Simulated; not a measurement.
Values are calculated unless marked as measured or tabulated.
All-electron atom: Cm XLI in [Kr] 4d10 4f10. Code: a radial shooting solver on a logarithmic mesh with Libxc functionals. Model: scalar-relativistic Kohn-Sham, SCAN, spin-polarised, spherical densities, finite nucleus; open shells are filled with parallel spins first (spin-orbit coupling, left out, can overturn this in heavy ions); meta-GGA in the generalised Kohn-Sham scheme; Fermi nuclear charge, rms radius 5.8153 fm.

Unscreened Slater integrals over Kohn-Sham orbitals (hartree). They are taken over the spin-up orbitals.

F0(4f,4f): 3.0125
F2(4f,4f): 1.5978
F4(4f,4f): 1.0432
F6(4f,4f): 0.76339
F0(4f,4d): 2.8874
F2(4f,4d): 1.4417
F4(4f,4d): 0.93684
G1(4f,4d): 1.5049
G3(4f,4d): 1.0299
G5(4f,4d): 0.75416
F0(4f,4p): 2.9121
F2(4f,4p): 1.4753
G2(4f,4p): 1.1937
G4(4f,4p): 0.86973
F0(4d,4d): 2.8222
F2(4d,4d): 1.4407
F4(4d,4d): 0.97840
F0(4d,4p): 2.8416
F2(4d,4p): 1.4590
G1(4d,4p): 1.8277
G3(4d,4p): 1.1651
F0(4p,4p): 2.8683
F2(4p,4p): 1.4957

Derived for the open shells (J is the average intra-shell exchange parameter used in DFT+U). 4f: F4/F2 = 0.653, F6/F2 = 0.478, J = (286 F2 + 195 F4 + 250 F6)/6435 = 0.1323 hartree.

The calculation behind this took 0.21 s of wall time on one thread (processor not recorded).
